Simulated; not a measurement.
Consider the ligand exchange at the Si–S bond: `CS[Si]O[SiH3]` + H₂S → `[SiH3]O[Si]S` + CH₃SH.

Program: an electronic-structure code. Geometries: PBE0-D4/def2-TZVP. ΔE: electronic, gas phase. CCSD(T)/CBS is the MP2 limit (def2-TZVPP, def2-QZVPP) plus CCSD(T) − MP2 in def2-TZVPP, frozen cores. This one scheme is used for every species. DFT in def2-TZVPP. Each species was taken in one conformer, which may not be the lowest.

Problem. Is it downhill or uphill in electronic energy at CCSD(T)/CBS, and by how much? (An estimate is asked.)

Solution. The calculation gave: Uphill: ΔE = +1.1 kcal/mol.

Problem. What do these levels give: r2SCANh-D4, ωB97M-V, PBE-QIDH, revPBE, CAM-B3LYP, MP2/def2-SVP? (Best estimate.)

Solution. Computed: r2SCANh-D4 1.1, ωB97M-V 0.5, PBE-QIDH 0.7, revPBE 0.0, CAM-B3LYP 0.0, MP2/def2-SVP 1.5 kcal/mol.

Largest T1 diagnostic among the species: 0.015.

Leaving LDA and LC-ωPBE aside and taking each functional with its dispersion term where it has one, the values, not all of them listed here, spread over 1.3 kcal/mol, from ωB97X-V to revPBE-D4. LDA lies +1.2 kcal/mol from PBE without D4. In def2-TZVPP, CCSD(T) changes the Hartree–Fock value by +2.2 kcal/mol (the triples alone add +0.5 kcal/mol) and MP2 changes it by +2.5 kcal/mol. The D4 term adds +1.4 kcal/mol with B3LYP and +0.8 kcal/mol with PBE0; it sums over pairs of atoms, weighted by their polarisabilities, and B3LYP, whose exchange is more repulsive, gets the larger term.

B3LYP here is the variant with VWN-RPA as its local correlation; programs differ in this.

Wall-clock times of runs on species here (3 to 11 atoms): revPBE-D4/def2-TZVPP single point (4 runs), 0.15 to 2.2 s each; CCSD(T)/def2-SVP single point (4 runs), 0.15 to 3.7 s each; wB97M-V/def2-TZVPP single point (4 runs), 0.7 to 13 s each; PBE0-D4/def2-TZVP vibrational analysis (4 runs), 2.9 s to 2.2 min each. They ran on 2 to 4 threads of various AMD EPYC and Intel Xeon processors (where recorded). Some hosts were shared with other jobs. The program was a development build.
